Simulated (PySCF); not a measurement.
# $^{29}$Si chemical shifts

PySCF 2.14.0 with density-fitted response routines calculation with σ from GIAO-PBE0/pcSseg-1 and GFN2-xTB geometry; equivalent nuclei averaged, relativity neglected, gas phase, single conformer.

Shieldings were converted by a linear fit to measured shifts: $^{29}$Si (scatter 8.9 ppm rms, 25.8 ppm with the 6 outliers that the fit left out vs TMS, solution or neat liquid). Occasional misses reach two or three times the rms, and more in compound classes unlike the fitted ones.

Give the $^{29}$Si shifts of `N[SiH2][SiH2]OC1CC=CC1`, `CC(C)(C=O)[SiH2][SiH2]Cl`, `O=C(NC[SiH3])[C@@H]1CC[SiH2]1`, `O=C(CC[SiH3])C[SiH2]Cl`, `C=NC[SiH2][Si@H](O)C1CC1`, `C=C/C(C)=N/[C@H]([SiH3])O[SiH3]`, `[SiH3]n1nc2ccccc2n1`, `CC(=O)[Si@]1(C[SiH3])CCN1`, `C[SiH2]O[Si@@H](C)F`, `C=N[SiH2][SiH2]C(C)(C)C=O`.

Results:


| compound | environment | δ (ppm) |
| --- | --- | --- |
| [NH2:1][SiH2:2][SiH2:3][O:4][CH:5]1[CH2:6][CH:7]=[CH:8][CH2:9]1 | Si3: silicon bonded to O, Si, 2 H | -32.9 |
| [NH2:1][SiH2:2][SiH2:3][O:4][CH:5]1[CH2:6][CH:7]=[CH:8][CH2:9]1 | Si2: silicon bonded to N, Si, 2 H | -52.1 |
| [CH3:1][C:2]([CH3:3])([CH:4]=[O:5])[SiH2:6][SiH2:7][Cl:8] | Si6: silicon bonded to C, Si, 2 H | -35.9 |
| [CH3:1][C:2]([CH3:3])([CH:4]=[O:5])[SiH2:6][SiH2:7][Cl:8] | Si7: silicon bonded to Cl, Si, 2 H | -37.2 |
| [O:1]=[C:2]([NH:3][CH2:4][SiH3:5])[C@@H:6]1[CH2:7][CH2:8][SiH2:9]1 | Si9: silicon bonded to 2 C, 2 H, in a 4-membered ring | -24.8 |
| [O:1]=[C:2]([NH:3][CH2:4][SiH3:5])[C@@H:6]1[CH2:7][CH2:8][SiH2:9]1 | Si5: silicon bonded to C, 3 H | -89.8 |
| [O:1]=[C:2]([CH2:3][CH2:4][SiH3:5])[CH2:6][SiH2:7][Cl:8] | Si7: silicon bonded to C, Cl, 2 H | -16.5 |
| [O:1]=[C:2]([CH2:3][CH2:4][SiH3:5])[CH2:6][SiH2:7][Cl:8] | Si5: silicon bonded to C, 3 H | -68.7 |
| [CH2:1]=[N:2][CH2:3][SiH2:4][Si@H:5]([OH:6])[CH:7]1[CH2:8][CH2:9]1 | Si5: silicon bonded to C, O, Si, H | -21.7 |
| [CH2:1]=[N:2][CH2:3][SiH2:4][Si@H:5]([OH:6])[CH:7]1[CH2:8][CH2:9]1 | Si4: silicon bonded to C, Si, 2 H | -67.4 |
| [CH2:1]=[CH:2]/[C:3]([CH3:4])=[N:5]/[C@H:6]([SiH3:7])[O:8][SiH3:9] | Si9: silicon bonded to O, 3 H | -38.6 |
| [CH2:1]=[CH:2]/[C:3]([CH3:4])=[N:5]/[C@H:6]([SiH3:7])[O:8][SiH3:9] | Si7: silicon bonded to C, 3 H | -58.7 |
| [SiH3]n1nc2ccccc2n1 | silicon bonded to N, 3 H | -41.1 |
| [CH3:1][C:2](=[O:3])[Si@:4]1([CH2:5][SiH3:6])[CH2:7][CH2:8][NH:9]1 | Si4: silicon bonded to 3 C, N, in a 4-membered ring | -8.8 |
| [CH3:1][C:2](=[O:3])[Si@:4]1([CH2:5][SiH3:6])[CH2:7][CH2:8][NH:9]1 | Si6: silicon bonded to C, 3 H | -70.7 |
| [CH3:1][SiH2:2][O:3][Si@@H:4]([CH3:5])[F:6] | Si4: silicon bonded to C, F, O, H | -21.9 |
| [CH3:1][SiH2:2][O:3][Si@@H:4]([CH3:5])[F:6] | Si2: silicon bonded to C, O, 2 H | -23.9 |
| [CH2:1]=[N:2][SiH2:3][SiH2:4][C:5]([CH3:6])([CH3:7])[CH:8]=[O:9] | Si4: silicon bonded to C, Si, 2 H | -54.4 |
| [CH2:1]=[N:2][SiH2:3][SiH2:4][C:5]([CH3:6])([CH3:7])[CH:8]=[O:9] | Si3: silicon bonded to N, Si, 2 H | -56.2 |

Timing: 10 timed runs behind this (PBE0/pcSseg-1 NMR shielding; inputs of 15 to 22 atoms) took 28 s to 2.8 min of wall time each (median 81 s), on one thread of various Arm Neoverse and Intel Xeon processors (where recorded). Some hosts were shared with other jobs.
